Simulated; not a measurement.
Species: H2Mg, SMILES `[MgH2]` with one electron removed (charge 1, multiplicity 2), formula H$_{2}$Mg.

Problem. How many basis functions does frozen-core CCSD(T)/def2-TZVPP // PBE0-D3(BJ)/def2-TZVP use, how many core orbitals are frozen, and how many electrons are correlated?

Solution. 60 basis functions and 1 frozen orbitals, which leaves 11 correlated electrons. Core time is of the order of seconds.
